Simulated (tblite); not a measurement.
Task: What does the GFN2-xTB structure of `O=C(F)c1cccc(C(=O)F)c1` look like in three dimensions?

Result: 
Z-matrix in Å and degrees, rows numbered from 1:
```
O 
C   1  1.1832
F   2  1.3625  1  119.30
C   2  1.4696  1  128.49  3   179.99
C   4  1.3975  2  117.79  1     0.04
C   5  1.3833  4  120.17  2  -179.93
C   6  1.3833  5  119.89  4     0.02
C   7  1.3974  6  120.19  5    -0.08
C   8  1.4696  7  117.94  6  -179.97
O   9  1.1831  8  128.61  7     0.13
F   9  1.3626  8  112.12  7  -179.85
C   4  1.3916  2  121.93  1  -179.93
H   5  1.0798  4  118.65  2    -0.01
H   6  1.0788  5  120.02  4   179.98
H   7  1.0796  6  121.12  5   179.91
H  12  1.0799  4  120.43  2    -0.01
```

Of the pairs four or more bonds apart, F11···H16 is among the closest relative to their van der Waals radii: 2.38 Å, 89 % of the sum of Bondi's values. The 6-membered ring C4–C5–C6–C7–C8–C12 has internal angles of 119.2° to 120.3°; it is planar, 0.00 Å rms from its mean plane, widest ring torsion 0°. The 12 heavy atoms lie in one plane (0.001 Å rms). The C–C distances run from 1.383 Å (C5–C6, aromatic) to 1.470 Å (C2–C4, drawn single), a spread of 0.087 Å.

Structure optimised with GFN2-xTB, isolated species.

Point group: C2v (tolerance 0.08 Å). Its GFN2-xTB frequencies are all real (lowest 43 cm⁻¹). The numbers are those of one conformer (O1–C2–C4–C5 0°, C7–C8–C9–O10 0°). 3 starts were optimised and ended at 0.00, 0.09 and 0.10 kcal/mol (GFN2-xTB); the lowest of these is shown.

The numbers are calculated, not measured.
